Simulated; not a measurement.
A set of 12 reactions (redistribution), with CCSD(T)/CBS values in kJ/mol:

```
                                                                                                 reaction      ΔE
                                                    `CC(C)[Si]Cl` + `NB(S)Cl` → `CC(C)[Si]N` + `SB(Cl)Cl`    54.4
                                   `B[N]([GeH3])CF` + `N=[CH][GaH][OH]` → `[OH][GaH][GeH3]` + `BN(C=N)CF`   -44.2
                                         `CB[NH][AlH][CH3]` + `CC[TeH]` → `[CH3][AlH][CH2][TeH]` + `CBNC`    80.6
                                                              `BN=CO` + `NC[SeH]` → `NB/N=C/O` + `C[SeH]`  -187.1
                                           `[CH3][AlH][Se]C` + `OB(O)S` → `C[Se]B(O)O` + `[CH3][AlH][SH]`    -2.8
`[NH]=[Ta]([OH])([OH])[Cl]` + `[NH2][In]([OH])[Br]` → `[NH]=[Ta]([NH2])([OH])[Cl]` + `[OH][In]([OH])[Br]`    31.9
                                    `[NH2][SnH2][SiH2]O` + `B[Te]C` → `[BH2][SnH2][NH2]` + `C[Te][SiH2]O`    68.4
     `C#[C][Zr]([OH])([OH])[Cl]` + `F[SiH]1[O][GeH2]1` → `C#[C][Zr]([OH])([F])[Cl]` + `O[SiH]1[O][GeH2]1`    -1.9
                              `C[SiH2][SiH](Cl)Cl` + `N[SiH](F)Cl` → `C[SiH2][SiH](F)Cl` + `N[SiH](Cl)Cl`    14.7
                          `N[Si](N)(Cl)Br` + `O[SiH]1[O][GeH2]1` → `N[Si](N)(O)Br` + `Cl[SiH]1[O][GeH2]1`    -7.6
                                                   `BC[SiH](C)Cl` + `C[SiH3]` → `C[SiH2]Cl` + `BCC[SiH3]`    81.3
                                   `C[SiH2]B(F)F` + `CO[SiH2][SiH3]` → `FB(F)[SiH3]` + `CO[SiH](C)[SiH3]`    -5.4
```

Computed with an electronic-structure code on PBE0-D4/def2-TZVP structures; ΔE is electronic, products minus reactants. CBS: MP2 limit from def2 TZ/QZ plus the TZ coupled-cluster correction, frozen cores. This one scheme is used for every species. Functionals use def2-TZVPP. B3LYP here is the variant with VWN-RPA as its local correlation; programs differ in this. def2 core potentials past Kr. For Br, Ga, Ge, In, Se, Sn, Ta, Te, Zr outer-core shells are correlated without core-valence functions, which leaves a few kJ/mol of doubt a bond. Scalar relativity is left out up to krypton. Each species was taken in one conformer, which may not be the lowest. Close contacts that the SMILES don't draw, and that count in the energies: Te···Al 2.86 Å in `[CH3][AlH][CH2][TeH]`.

(1) Give the mean, mean absolute and largest difference (level minus CCSD(T)/CBS, kJ/mol) for: PBE-D4, r2SCAN-D4, PBE0-D4, B3LYP-D4, ωB97X-V, B2PLYP, PBE, PBE0, B3LYP, HF/def2-TZVPP, MP2/def2-TZVPP, CCSD(T)/def2-TZVPP, HF/def2-QZVPP, MP2/CBS(def2). (Estimate.)

The largest T1 diagnostic in the set is 0.018, for `[NH]=[Ta]([OH])([OH])[Cl]` (customary mark 0.02).

CCSD(T)/CBS is a level of theory with its own doubt, and the functionals carry their triple-zeta basis error, so these figures describe this set and don't rank the functionals.

## Answers

(1) The calculation gave: 
```csv
level,mean,mean absolute,largest
PBE-D4,-0.9,6.8,-19.0
r2SCAN-D4,-1.2,4.6,-16.8
PBE0-D4,-1.2,4.6,-19.6
B3LYP-D4,0.5,3.0,-9.1
ωB97X-V,-0.6,2.2,-5.6
B2PLYP,0.0,1.7,5.2
PBE,-1.3,6.9,-20.3
PBE0,-1.5,4.6,-20.7
B3LYP,-0.1,3.4,-11.4
HF/def2-TZVPP,-0.9,8.9,-35.8
MP2/def2-TZVPP,0.3,2.2,5.4
CCSD(T)/def2-TZVPP,0.0,1.3,-2.7
HF/def2-QZVPP,-1.1,9.0,-37.1
MP2/CBS(def2),0.2,1.4,-3.7
```

Wall times of runs on species here (5 to 15 atoms): PBE-D4/def2-TZVPP single point (47 runs), 0.75 to 10 s each on 2 to 4 threads, plus one NVIDIA H100 GPU for one of the runs; B3LYP-D4/def2-TZVPP single point (47 runs), 0.9 to 23 s each on 2 to 4 threads, plus one NVIDIA H100 GPU for one of the runs; wB97X-V/def2-TZVPP single point (47 runs), 2.1 to 36 s each on 2 to 4 threads, plus one NVIDIA H100 GPU for one of the runs; MP2/def2-QZVPP single point (43 runs), 4.7 to 47 s each on 2 to 4 threads, plus one NVIDIA H100 GPU for 4 of the runs; PBE0-D4/def2-TZVP relaxation (47 runs), 2.9 s to 1.9 min each on 2 to 4 threads, plus one NVIDIA H100 GPU for 5 of the runs; PBE0-D4/def2-TZVP vibrational analysis (33 runs), 18 s to 3.3 min each on 2 to 4 threads, plus one NVIDIA H100 GPU for one of the runs. They ran on various AMD EPYC, Arm Neoverse and Intel Xeon processors (where recorded). Some hosts and some GPUs were shared with other jobs. The program was a development build.
